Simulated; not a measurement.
Reactions of C2H7AlSi2 (`C#C[SiH2][AlH][SiH3]`).

Computed with an electronic-structure code on PBE0-D4/def2-TZVP structures; ΔE is electronic, products minus reactants. CCSD(T)/CBS is the MP2 limit (def2-TZVPP, def2-QZVPP) plus CCSD(T) − MP2 in def2-TZVPP, frozen cores. This one scheme is used for every species. Double bonds are as drawn, so ΔE can hold a change between cis and trans. Functionals use def2-TZVPP. B3LYP here is the variant with VWN-RPA as its local correlation; programs differ in this. For Br, Mg outer-core shells are correlated without core-valence functions, which leaves a few kJ/mol of doubt a bond. Scalar relativity is left out up to krypton. One conformer a species, not always the lowest.

| reaction | CCSD(T)/CBS(def2) (kJ/mol) |
| --- | --- |
| `C#C[SiH2][AlH][SiH3]` + HBr → `[SiH3][AlH][Br]` + `C#C[SiH3]` | -153 |
| `C#C[SiH2][AlH][SiH3]` + `C[SiH2]B[SiH3]` → `C#C[SiH2][SiH2]C` + `[SiH3][BH][AlH][SiH3]` | 17 |
| `C#C[SiH2][AlH][SiH3]` + H₂O → `[OH][AlH][SiH3]` + `C#C[SiH3]` | -120 |
| `C#C[SiH2][AlH][SiH3]` + `CCN` → `C#C[SiH2]CN` + `[CH3][AlH][SiH3]` | ? |
| `C#C[SiH2][AlH][SiH3]` + `BC=C` → `B/C=[CH]/[AlH][SiH3]` + `C#C[SiH3]` | 17 |
| `C#C[SiH2][AlH][SiH3]` + `O[SiH](F)[SiH2]Cl` → `O[SiH](F)[SiH2][SiH3]` + `C#C[SiH2][AlH][Cl]` | ? |
| `C#C[SiH2][AlH][SiH3]` + `C=C(O)[SiH3]` → `O/C([SiH3])=C/[SiH3]` + `C#C[SiH2][AlH2]` | 17 |
| `C#C[SiH2][AlH][SiH3]` + `CO[SiH](O)F` → `CO[SiH](F)O[SiH3]` + `C#C[SiH2][AlH2]` | ? |
| `C#C[SiH2][AlH][SiH3]` + `OCOC[SiH3]` → `[SiH3]C[O][AlH][SiH3]` + `C#C[SiH2]CO` | -142 |
| `C#C[SiH2][AlH][SiH3]` + `C[O][Mg][OH]` → `C[O][Mg][O][SiH3]` + `C#C[SiH2][AlH2]` | -101 |

(1) Fill in the missing values. (An estimate is asked.)

Largest T1 diagnostic: 0.015, for `C#C[SiH2][AlH][SiH3]`.

Answers

(1) Computed: `C#C[SiH2][AlH][SiH3]` + `CCN` → `C#C[SiH2]CN` + `[CH3][AlH][SiH3]`: -6.4 kJ/mol; `C#C[SiH2][AlH][SiH3]` + `O[SiH](F)[SiH2]Cl` → `O[SiH](F)[SiH2][SiH3]` + `C#C[SiH2][AlH][Cl]`: -66.8 kJ/mol; `C#C[SiH2][AlH][SiH3]` + `CO[SiH](O)F` → `CO[SiH](F)O[SiH3]` + `C#C[SiH2][AlH2]`: -79.7 kJ/mol.

Wall-clock times of runs on species here (2 to 14 atoms): PBE0-D4/def2-TZVPP single point (27 runs), 0.2 to 8 s each on 2 to 4 threads, plus one NVIDIA H100 GPU for one of the runs; MP2/def2-QZVPP single point (24 runs), 4.9 to 45 s each on 2 to 4 threads, plus one NVIDIA H100 GPU for one of the runs; PBE0-D4/def2-TZVP relaxation (27 runs), 0.8 s to 3.1 min each on 2 to 4 threads, plus one NVIDIA H100 GPU for one of the runs; PBE0-D4/def2-TZVP vibrational analysis (19 runs), 0.8 s to 4.1 min each on 2 to 4 threads. They ran on various AMD EPYC, Arm Neoverse and Intel Xeon processors (where recorded). Some hosts and some GPUs were shared, and the program was a development build.
